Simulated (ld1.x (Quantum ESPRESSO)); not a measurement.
## Pseudopotential generation for Tm: TM, PW91, fully relativistic.

| Quantity | Value |
| --- | --- |
| Element | thulium |
| Generator | ld1.x (Quantum ESPRESSO) 7.5 |
| Type | norm-conserving Troullier–Martins (Kleinman–Bylander form) |
| Functional | PW91 |
| Relativity | fully relativistic |
| Frozen core | [Kr] 4d10 |
| Valence charge | 23 |
| Reference configuration | 4f13 5s2 5p6 5d0 6s1 6p0 (charge +1) |
| Partial waves | 5s (bound): rc 1.65 bohr; 5p (bound): rc 2.10 bohr; 4f (bound): rc 1.30 bohr; 5d (bound, empty): rc 3.25 bohr |
| Local potential | the d channel |
| Core correction | Bessel-smoothed model core inside 1.05 bohr |

Open shells are filled in proportion to 2j + 1 (rel_dist='average').

Occupied shells without a wave of their own: 6s. They enter only through the test configuration that unscreens the potential, and ld1.x also counts them in the model core charge.

All-electron outer shells of the reference configuration (PW91, scalar-relativistic, ld1.x):

```
shell  level (eV)  outermost node (bohr)  outermost maximum (bohr)
   4p     -332.98                   0.26                      0.49
   4d     -178.31                   0.24                      0.50
   5s      -60.18                   0.59                      1.10
   5p      -33.69                   0.63                      1.26
   4f       -9.82                      –                      0.50
   6s       -9.19                   1.48                      3.09
   5d       -6.61                   0.72                      1.97
   6p       -5.53                   1.81                      4.07
```

Q: Does the generator finish with these settings?

A: No. ld1.x (Quantum ESPRESSO) 7.5 stopped with "run_pseudo: Errors in PS-KS equation": the pseudo-atom solver did not find the valence states with the expected number of nodes, which is the usual sign of a ghost state. Before that it printed "Warning: n=2, l=0 expected 1 nodes, found 2".

Cost: the calculation behind this lasted 1.2 s of wall time on one thread (processor not recorded).
